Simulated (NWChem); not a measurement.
```tsv
	SMILES	formula	geometry optimised at
A	C[Si](C)(C)Cl	C3H9ClSi	PBE0/def2-SVP
B	ClC(Br)Cl	CHBrCl2	PBE0/def2-SVP
C	FCBr	CH2BrF	PBE0/def2-SVP
D	IC=C	C2H3I	PBE0/def2-SVP
```

Problem. Rank by dipole moment, lowest first, as NWChem gives it at PBE/def2-TZVPD; def2 core potentials past Kr.

Solution. B (0.96 D), D (1.21 D), C (1.65 D), A (2.25 D)
